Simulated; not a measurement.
A set of 12 reactions (ligand exchange), with CCSD(T)/CBS values in kJ/mol:

```json
{"reaction": "`C[CH2][Cd][Cl]` + HCl → `[Cl][Cd][Cl]` + `CC`", "ΔE": "-137.5"}
{"reaction": "`CB[SiH](O)[SiH3]` + `N=C[SeH]` → `[SiH3]/N=C\\[SeH]` + `CB[SiH2]O`", "ΔE": "-43.5"}
{"reaction": "`CN(C)[Si]N` + CH₃SH → `CS[Si]N` + `CNC`", "ΔE": "-4.6"}
{"reaction": "`Cl[SiH2][S][GeH2][Cl]` + `N[SiH2]F` → `F[SiH2]N[SiH2]Cl` + `[SH][GeH2][Cl]`", "ΔE": "2.4"}
{"reaction": "`OB(Br)O[SiH3]` + `O=CO` → `O=CO[SiH3]` + `OB(O)Br`", "ΔE": "12.0"}
{"reaction": "`CC[N](C)[AlH2]` + HBr → `[AlH2][Br]` + `CCNC`", "ΔE": "-76.4"}
{"reaction": "`B[SiH2][SiH2][SiH2]Cl` + NH₃ → `B[SiH2]N` + `[SiH3][SiH2]Cl`", "ΔE": "-3.9"}
{"reaction": "`[CH3][Al]([SiH3])[Br]` + `[SiH3][AlH][SH]` → `[SiH3][AlH][S][SiH3]` + `[CH3][AlH][Br]`", "ΔE": "-53.3"}
{"reaction": "`[CH3][GaH][BH]CO` + CH₃NH₂ → `C[NH][GaH][CH3]` + `BCO`", "ΔE": "-55.5"}
{"reaction": "`B/C=C/CC` + `N=CO` → `BN=CO` + `C=CCC`", "ΔE": "-71.9"}
{"reaction": "`B[SeH]` + `[CH3][AlH][OH]` → `B[O][AlH][CH3]` + H₂Se", "ΔE": "-46.5"}
{"reaction": "`CB[SiH](O)[SiH3]` + `N=[CH][SnH3]` → `[SiH3]/N=[CH]\\[SnH3]` + `CB[SiH2]O`", "ΔE": "-32.2"}
```

Program: an electronic-structure code. Geometries: PBE0-D4/def2-TZVP. ΔE: electronic, gas phase. CCSD(T)/CBS is the MP2 limit (def2-TZVPP, def2-QZVPP) plus CCSD(T) − MP2 in def2-TZVPP, frozen cores. This one scheme is used for every species. Double bonds are as drawn, so ΔE can hold a change between cis and trans. DFT in def2-TZVPP. B3LYP here is the variant with VWN-RPA as its local correlation; programs differ in this. Elements past krypton have def2 core potentials. For Br, Cd, Ga, Ge, Se, Sn outer-core shells are correlated without core-valence functions, which leaves a few kJ/mol of doubt a bond. Scalar relativity is left out up to krypton. Each species was taken in one conformer, which may not be the lowest. Close contacts that the SMILES don't draw, and that count in the energies: Cl···B 2.10 Å in `B[SiH2][SiH2][SiH2]Cl`; O···Ga 2.46 Å in `[CH3][GaH][BH]CO`; O···B 1.68 Å in `BCO`.

(1) Give the mean, mean absolute and largest difference (level minus CCSD(T)/CBS, kJ/mol) for: PBE-D4, r2SCAN-D4, B3LYP-D4, ωB97M-V, PBE, PBE0, B3LYP, MP2/def2-TZVPP, CCSD/def2-TZVPP, CCSD(T)/def2-TZVPP, HF/def2-QZVPP, SCS-MP2/def2-QZVPP, HF/CBS(def2), MP2/CBS(def2). (An estimate is asked.)

The largest T1 diagnostic in the set is 0.016, for `O=CO` (customary mark 0.02).

CCSD(T)/CBS is a level of theory with its own doubt, and the functionals carry their triple-zeta basis error, so these figures describe this set and don't rank the functionals.

## Answers

(1) The calculation gave: 
```
             level   mean  mean absolute  largest
            PBE-D4    7.9           11.2     36.3
         r2SCAN-D4    1.2            3.6     11.9
          B3LYP-D4   -0.9            3.8    -10.6
           ωB97M-V   -1.5            2.1     -7.9
               PBE    5.8            9.8     24.3
              PBE0    2.9            6.8     13.5
             B3LYP   -4.3            6.7    -23.3
    MP2/def2-TZVPP   -0.6            5.4     18.1
   CCSD/def2-TZVPP   -0.8            4.0    -15.0
CCSD(T)/def2-TZVPP    1.3            3.2     10.6
     HF/def2-QZVPP  -17.0           22.2    -84.7
SCS-MP2/def2-QZVPP   -4.4            5.7    -17.5
      HF/CBS(def2)  -17.1           22.3    -85.0
     MP2/CBS(def2)   -1.9            5.2    -11.9
```

Wall times of runs on species here (2 to 15 atoms): PBE-D4/def2-TZVPP single point (46 runs), 0.25 to 14 s each on 2 to 4 threads, plus one NVIDIA H100 GPU for 2 of the runs; B3LYP-D4/def2-TZVPP single point (46 runs), 0.25 to 15 s each on 2 to 4 threads, plus one NVIDIA H100 GPU for 2 of the runs; B97M-V/def2-TZVPP single point (39 runs), 0.7 to 14 s each on 2 to 4 threads; CCSD(T)/def2-QZVPP single point (11 runs), 0.95 s to 9.2 min each on 2 to 4 threads, plus one NVIDIA H100 GPU for 2 of the runs; PBE0-D4/def2-TZVP relaxation (46 runs), 0.65 s to 1.7 min each on 2 to 4 threads, plus one NVIDIA H100 GPU for 3 of the runs; PBE0-D4/def2-TZVP vibrational analysis (39 runs), 1.5 s to 4.8 min each on 2 to 4 threads, plus one NVIDIA H100 GPU for one of the runs. They ran on various AMD EPYC, Arm Neoverse and Intel Xeon processors (where recorded). Some hosts and some GPUs were shared, and the program was a development build.
